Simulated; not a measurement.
Cu XXI, configuration [He] 2s2 2p5.

Calculated with a radial shooting solver on a logarithmic mesh with Libxc functionals: scalar-relativistic Kohn-Sham, LDA (Slater exchange, Perdew-Wang correlation), spin-polarised, spherical densities, finite nucleus; open shells are filled with parallel spins first; Fermi nuclear charge, rms radius 3.8823 fm.

Energy parts (Ry):
part                       energy
total                 -2784.51585
kinetic                2832.03892
electron-nucleus      -5993.70582
Hartree                 456.11523
exchange-correlation    -78.96418

Orbitals (lengths in bohr, moments of r in powers of bohr; <r^-3> diverges for s and p1/2; r(max) is where P^2 peaks):
| orbital | occ. | eigenvalue (Ry) | r(max) | <1/r> | <r^-3> |
|---|---|---|---|---|---|
| 1s up | 1 | -716.3924 | 0.03415 | 29.13 | - |
| 1s down | 1 | -715.9868 | 0.03415 | 29.14 | - |
| 2s up | 1 | -138.6647 | 0.1936 | 6.530 | - |
| 2s down | 1 | -138.0960 | 0.1938 | 6.516 | - |
| 2p up | 3 | -129.2873 | 0.1545 | 6.408 | 758.3 |
| 2p down | 2 | -128.6075 | 0.1547 | 6.397 | 755.6 |
| 3s up | 0 | -54.43540 | 0.5276 | 2.642 | - |
| 3s down | 0 | -54.30280 | 0.5287 | 2.636 | - |
| 3p up | 0 | -51.54636 | 0.5075 | 2.579 | 185.8 |
| 3p down | 0 | -51.39470 | 0.5089 | 2.573 | 185.0 |

The highest occupied level is 2p down at -1749.8 eV. Summed over all electrons, <r^2> = 0.3697 bohr^2, which gives a Langevin (diamagnetic) susceptibility term of -0.293 x 10^-6 cm^3/mol. For comparison, the ionisation energy in NIST's Atomic Spectra Database is 1800 eV (semi-empirical). In exact Kohn-Sham theory the highest level is minus the ionisation energy, but local and semilocal functionals leave it too shallow, through self-interaction and a potential that decays too fast; potentials with the right tail come closer. The electron density at the nucleus is 2.216e+04 e/bohr^3 (large components only). Spin moment in Bohr magnetons: 1. The spin density at the nucleus is -2.242 e/bohr^3 (1s -7.107, 2s 4.865).

The run behind this took 0.1 s of wall time on one thread (processor not recorded).
